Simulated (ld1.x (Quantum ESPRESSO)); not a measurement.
# Building the TM potential for Cf (PBE, scalar-relativistic).

```
Element                 : californium (Cf)
Generator               : ld1.x (Quantum ESPRESSO) 7.5
Type                    : norm-conserving Troullier–Martins (Kleinman–Bylander form)
Functional              : PBE
Relativity              : scalar-relativistic
Frozen core             : [Xe] 4f14 5d10
Valence charge          : 20
Reference configuration : 5f9 6s2 6p6 6d0 7s0 7p0 (charge +3)
Partial waves           : 6p (bound): rc 1.75 bohr; 6d (bound, empty): rc 3.25 bohr; 5f (bound): rc 1.10 bohr; 6s (bound): rc 1.50 bohr
Local potential         : the s channel
Core correction         : a·sin(br)/r model core, default radius (core density twice the valence density)
```

Question: Does the generator finish with these settings?

Answer: Yes, a potential is produced.

Question: Estimate the cutoffs (Ry, on a coarse ladder) from which the occupation-weighted sum of valence levels, in a spherical-Bessel basis at the reference potential, stays within 10 and 1 mRy of its value at 400 Ry.

Answer: 180 Ry and 230 Ry.

Question: Does the potential have ghost states?

Answer: No extra level below or beside the all-electron valence levels (p, d, f, s tested).

Question: Which valence shell sets the plane-wave cutoff?

Answer: 5f: its level needs 180 Ry to come within 1 mRy, against 110 Ry for 6s.

Question: Tests: 5f10 6s2 6p6 6d0 7s2 7p0; 5f10 6s2 6p6 6d0 7s1 7p0; 5f10 6s2 6p6 6d0 7s0 7p0; 5f10 6s2 6p6 6d0 7s0 7p2; 5f10 6s2 6p6 6d0 7s0 7p1; 5f9 6s2 6p6 6d0 7s2 7p0; 5f10 6s2 6p6 6d0.5 7s1.5 7p0. Which has the largest error in its energy relative to the reference configuration, and how large is it?

Answer: 5f9 6s2 6p6 6d0 7s2 7p0, with +380 meV (all-electron minus pseudo) on -34.43 eV.

The run behind this took 3.2 s on one thread (processor not recorded).
